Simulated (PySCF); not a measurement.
Screening by computed properties: pick the candidate that meets the target.

Species are written as SMILES; each is one conformer at its optimised geometry, gas phase, non-relativistic unless stated. Electronic properties by PySCF.

The conformers computed, where there is a choice (atom-mapped SMILES and torsion angles):
- `[CH3:1][C:2]#[C:3][c:4]1[c:5]([CH2:6][CH3:7])[c:8]1=[O:9]`: C4–C5–C6–C7 -175°
- `[CH2:1]=[CH:2][C:3]1=[CH:4][C@@H:5]2[CH:6]=[CH:7][C@H:8]1[O:9]2`: C1–C2–C3–C4 173°
- `[CH:1]#[C:2][C:3](=[C:4]=[CH2:5])[CH2:6][C:7]([CH3:8])=[O:9]`: C2–C3–C6–C7 87°, C3–C6–C7–C8 -84°
- `[CH:1]#[C:2][CH:3]([C:4]#[CH:5])[C@@H:6]1[CH2:7][CH2:8][O:9]1`: C2–C3–C6–C7 43°
- `[CH:1]#[C:2][C:3]#[C:4][C@H:5]([CH3:6])[C:7]([CH3:8])=[O:9]`: C4–C5–C7–C8 -56°
- `[CH3:1][O:2][c:3]1[cH:4][cH:5][c:6]2[c:7]([cH:8]1)[CH2:9]2`: C1–O2–C3–C4 0°
- `[CH2:1]=[CH:2]/[C:3]([F:4])=[C:5](\[Cl:6])[CH2:7][F:8]`: C1–C2–C3–F4 0°, C3–C5–C7–F8 -117°
- `[CH3:1][c:2]1[cH:3][cH:4][cH:5][c:6]([CH:7]=[O:8])[cH:9]1`: C5–C6–C7–O8 0°

(1) Wanted: lowest triplet excitation (Tamm–Dancoff) between 3.6 eV and 5 eV (TDA PBE0/def2-SVPD) and electronic spatial extent ⟨r²⟩ about the centre of nuclear charge above 1290 bohr² (PBE0/def2-SVPD), at GFN2-xTB geometries. Which candidate meets both?
A. `C(#CC#C)[C@H](C)C(C)=O`
B. `C=CC1=C[C@@H]2C=C[C@H]1O2`
C. `C#CC(C#C)[C@@H]1CCO1`
D. `COc1ccc2c(c1)C2`
E. `C(C(=C=C)C#C)C(C)=O`
F. `CC#Cc1c(CC)c1=O`
G. `C=C/C(F)=C(\Cl)CF`

(2) Wanted: lowest singlet excitation above 4.3 eV (TDDFT PBE0/def2-SVPD) and HOMO energy below -7.3 eV (PBE0/def2-SVPD), at GFN2-xTB geometries. Which candidate meets both?
A. `C=CC1=C[C@@H]2C=C[C@H]1O2`
B. `C#CC(C#C)[C@@H]1CCO1`
C. `CC#Cc1c(CC)c1=O`
D. `C#CC#C[C@H](C)C(C)=O`

(3) Wanted: dipole moment between 4 D and 5.2 D (PBE0/def2-SVPD) and smallest rotational constant below 1.2 GHz (GFN2-xTB), at GFN2-xTB geometries. Which candidate meets both?
A. `C=CC1=C[C@@H]2C=C[C@H]1O2`
B. `Cc1ccccc(=O)c1`
C. `C(C(CC(C)=O)=C=C)#C`
D. `C#CC(C#C)[C@@H]1CCO1`
E. `CCc1c(c1C#CC)=O`

(4) Wanted: static isotropic polarisability between 86 au and 93 au (PBE0/def2-SVPD) and HOMO–LUMO gap above 7 eV (PBE0/def2-SVPD), at GFN2-xTB geometries. Which candidate meets both?
A. `CC#Cc1c(CC)c1=O`
B. `Cc1cccc(C=O)c1`
C. `C=C/C(F)=C(\Cl)CF`
D. `C#CC(=C=C)CC(C)=O`
E. `C#CC(C#C)[C@@H]1CCO1`
F. `C#CC#C[C@H](C)C(C)=O`

Results:

(1) A. Computed values:
| species | lowest triplet excitation (Tamm–Dancoff) | electronic spatial extent ⟨r²⟩ about the centre of nuclear charge |
| --- | --- | --- |
| C=CC1=C[C@@H]2C=C[C@H]1O2 | 2.53 eV | 1023 bohr² |
| C=C/C(F)=C(\Cl)CF | 2.88 eV | 1286 bohr² |
| CC#Cc1c(CC)c1=O | 3.11 eV | 1842 bohr² |
| C(C(=C=C)C#C)C(C)=O | 3.46 eV | 1303 bohr² |
| C(#CC#C)[C@H](C)C(C)=O | 3.68 eV | 1605 bohr² |
| COc1ccc2c(c1)C2 | 3.91 eV | 1228 bohr² |
| C#CC(C#C)[C@@H]1CCO1 | 5.35 eV | 1167 bohr² |

(2) B. Computed values:
| species | lowest singlet excitation | HOMO energy |
| --- | --- | --- |
| CC#Cc1c(CC)c1=O | 3.45 eV | -6.53 eV |
| C=CC1=C[C@@H]2C=C[C@H]1O2 | 4.19 eV | -6.23 eV |
| C#CC#C[C@H](C)C(C)=O | 4.37 eV | -7.17 eV |
| C#CC(C#C)[C@@H]1CCO1 | 6.45 eV | -7.37 eV |

(3) B. Computed values:
```csv
species,dipole moment,smallest rotational constant
C#CC(C#C)[C@@H]1CCO1,1.63 D,1.065 GHz
C=CC1=C[C@@H]2C=C[C@H]1O2,1.81 D,1.297 GHz
C(C(CC(C)=O)=C=C)#C,2.40 D,0.908 GHz
Cc1ccccc(=O)c1,5.00 D,0.968 GHz
CCc1c(c1C#CC)=O,5.34 D,0.606 GHz
```

(4) E. Computed values:
```
             species  static isotropic polarisability  HOMO–LUMO gap
   C=C/C(F)=C(\Cl)CF                          83.2 au        5.37 eV
C#CC(C#C)[C@@H]1CCO1                          89.0 au        7.81 eV
      Cc1cccc(C=O)c1                          96.7 au        5.54 eV
   C#CC(=C=C)CC(C)=O                         100.8 au        5.81 eV
C#CC#C[C@H](C)C(C)=O                         103.1 au        6.06 eV
     CC#Cc1c(CC)c1=O                         104.7 au        4.93 eV
```

Cost: 9 timed runs behind this (TDDFT PBE0/def2-SVPD; inputs of 13 to 17 atoms) took 26 s to 3.8 min of wall time each (median 55 s), on one thread of various AMD EPYC, Arm Neoverse and Intel Xeon processors (where recorded). Some hosts were shared with other jobs, which can slow a run.
